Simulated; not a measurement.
Trend from Ac3+ to Lr3+: ionisation energy by Delta-SCF between NIST ground configurations, and size. Method: scalar-relativistic Kohn-Sham, PBE, spin-polarised, spherical densities, point nucleus; open shells are filled with parallel spins first (spin-orbit coupling, left out, can overturn this in heavy ions); computed with a radial shooting solver on a logarithmic mesh with Libxc functionals.

| species | configuration | configuration of the ion | IE (eV) | NIST (eV) | kind | -e(HOMO) (eV) | outermost | <r> outermost (bohr) |
|---|---|---|---|---|---|---|---|---|
| Ac3+ | [Rn] | [Hg] 6p5 | 46.594 | 45 | semi-emp. | 41.243 (6p) | 6p | 1.92 |
| Th3+ | [Rn] 5f1 | [Rn] | 29.423 | 28.65 | exp. | 22.949 (5f) | 6p | 1.87 |
| Pa3+ | [Rn] 5f2 | [Rn] 5f1 | 31.444 | 30.9 | semi-emp. | 24.762 (5f) | 6p | 1.83 |
| U3+ | [Rn] 5f3 | [Rn] 5f2 | 33.324 | 37 | exp. | 26.438 (5f) | 6p | 1.79 |
| Np3+ | [Rn] 5f4 | [Rn] 5f3 | 35.093 | 33.8 | semi-emp. | 28.008 (5f) | 6p | 1.76 |
| Pu3+ | [Rn] 5f5 | [Rn] 5f4 | 36.770 | 35.0 | semi-emp. | 29.493 (5f) | 6p | 1.73 |
| Am3+ | [Rn] 5f6 | [Rn] 5f5 | 38.370 | 36.8 | semi-emp. | 30.906 (5f) | 6p | 1.70 |
| Cm3+ | [Rn] 5f7 | [Rn] 5f6 | 39.903 | 37.7 | semi-emp. | 32.257 (5f) | 6p | 1.67 |
| Bk3+ | [Rn] 5f8 | [Rn] 5f7 | 37.182 | 36.0 | semi-emp. | 29.649 (5f) | 6p | 1.64 |
| Cf3+ | [Rn] 5f9 | [Rn] 5f8 | 38.837 | 37.7 | semi-emp. | 31.119 (5f) | 6p | 1.61 |
| Es3+ | [Rn] 5f10 | [Rn] 5f9 | 40.415 | 38.8 | semi-emp. | 32.518 (5f) | 6p | 1.58 |
| Fm3+ | [Rn] 5f11 | [Rn] 5f10 | 41.926 | 39.3 | semi-emp. | 33.855 (5f) | 6p | 1.56 |
| Md3+ | [Rn] 5f12 | [Rn] 5f11 | 43.376 | 40.0 | semi-emp. | 35.136 (5f) | 6p | 1.53 |
| No3+ | [Rn] 5f13 | [Rn] 5f12 | 44.770 | 41.5 | semi-emp. | 36.367 (5f) | 6p | 1.51 |
| Lr3+ | [Rn] 5f14 | [Rn] 5f13 | 46.115 | 43.6 | semi-emp. | 37.552 (5f) | 6p | 1.48 |

Reference values: NIST Atomic Spectra Database (exp. = measured, semi-emp. = semi-empirical, theory = theoretical value adopted there). Open shells are spherical and high-spin; term and fine-structure splittings are not resolved. Spin-orbit splitting is averaged out at the scalar-relativistic level.

Time and hardware: 30 timed runs behind this took 0.36 to 0.43 s of wall time each (median 0.4 s), on one thread (processor not recorded).
